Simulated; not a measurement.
`[ZnH][S][SiH2][TeH]` + CH₃OH → `C[O][ZnH]` + `S[SiH2][TeH]`  (ligand exchange at a Zn–S bond)

Gas-phase electronic energies from the program, PBE0-D4/def2-TZVP geometries. CCSD(T)/CBS adds triple-zeta CCSD(T) − MP2 to the extrapolated MP2 energy (def2 sets, frozen cores). This one scheme is used for every species. DFT in def2-TZVPP. B3LYP here is the variant with VWN-RPA as its local correlation; programs differ in this. HSE06 is defined as in plane-wave codes. Elements past krypton have def2 core potentials. For Te outer-core shells are correlated without core-valence functions, which leaves a few kJ/mol of doubt a bond. Scalar relativity is left out up to krypton. Each species was taken in one conformer, which may not be the lowest. Close contacts that the SMILES don't draw, and that count in the energies: Te···Zn 3.02 Å in `[ZnH][S][SiH2][TeH]`.

| level | ΔE (kJ/mol) | difference from CCSD(T)/CBS |
| --- | --- | --- |
| LDA (SPW92) | 91.6 | -2.9 |
| PBE-D4 | 89.4 | -5.1 |
| revPBE-D4 | 87.5 | -7.0 |
| BLYP-D4 | 71.4 | -23.1 |
| r2SCAN-D4 | 89.7 | -4.8 |
| B97M-V | 85.0 | -9.5 |
| PBE0-D4 | 98.2 | 3.7 |
| r2SCANh-D4 | 93.0 | -1.5 |
| r2SCAN0-D4 | 97.5 | 3.0 |
| CAM-B3LYP-D4 | 74.8 | -19.7 |
| ωB97X-V | 83.7 | -10.8 |
| ωB97M-V | 89.8 | -4.7 |
| B2PLYP | 76.4 | -18.1 |
| PBE-QIDH | 96.7 | 2.2 |
| PBE | 83.8 | -10.7 |
| revPBE | 79.4 | -15.1 |
| BLYP | 60.6 | -33.9 |
| PBE0 | 93.3 | -1.2 |
| B3LYP | 70.9 | -23.6 |
| r2SCANh | 91.7 | -2.8 |
| r2SCAN0 | 96.0 | 1.5 |
| HSE06 | 93.7 | -0.8 |
| BHLYP | 79.2 | -15.3 |
| CAM-B3LYP | 69.4 | -25.1 |
| LC-ωPBE | 84.1 | -10.4 |
| RPA@PBE/def2-TZVPP | 75.3 | -19.2 |
| HF/def2-SVP | 79.2 | -15.3 |
| MP2/def2-SVP | 78.7 | -15.8 |
| CCSD(T)/def2-SVP | 76.0 | -18.5 |
| HF/def2-TZVPP | 81.0 | -13.5 |
| MP2/def2-TZVPP | 88.2 | -6.3 |
| SCS-MP2/def2-TZVPP | 80.7 | -13.8 |
| CCSD/def2-TZVPP | 82.0 | -12.5 |
| CCSD(T)/def2-TZVPP | 85.1 | -9.4 |
| HF/def2-QZVPP | 78.5 | -16.0 |
| MP2/def2-QZVPP | 92.8 | -1.7 |
| SCS-MP2/def2-QZVPP | 85.0 | -9.5 |
| HF/CBS(def2) | 78.1 | -16.4 |
| MP2/CBS(def2) | 97.7 | 3.2 |
| CCSD/CBS(def2) | 91.5 | -3.0 |
| CCSD(T)/CBS | 94.5 | 0 |

Largest T1 diagnostic among the species: 0.017.

The D4 term adds +9.3 kJ/mol with B3LYP and +4.9 kJ/mol with PBE0; it sums over pairs of atoms, weighted by their polarisabilities, and B3LYP, whose exchange is more repulsive, gets the larger term. At CCSD(T), def2-SVP lies −18.5 kJ/mol from the extrapolated value and def2-TZVPP −9.4 kJ/mol.

CCSD(T)/CBS has its own doubt, a few kJ/mol and more with outer-core shells, so smaller differences from it don't rank the levels.

Wall-clock times of runs on species here (6 to 8 atoms): revPBE-D4/def2-TZVPP single point (4 runs), 1.1 to 2.5 s each on 2 to 4 threads; PBE0-D4/def2-TZVPP single point (4 runs), 1.2 to 3.5 s each on 2 to 4 threads; r2SCAN-D4/def2-TZVPP single point (4 runs), 2.6 to 6.5 s each on 2 to 4 threads; wB97X-V/def2-TZVPP single point (4 runs), 4 to 11 s each on 2 to 4 threads; MP2/def2-QZVPP single point, 17 s on 2 threads; PBE0-D4/def2-TZVP vibrational analysis (4 runs), 29 s to 2.1 min each on 2 to 4 threads. They ran on various AMD EPYC, Arm Neoverse and Intel Xeon processors (where recorded). Some hosts were shared with other jobs. The program was a development build.
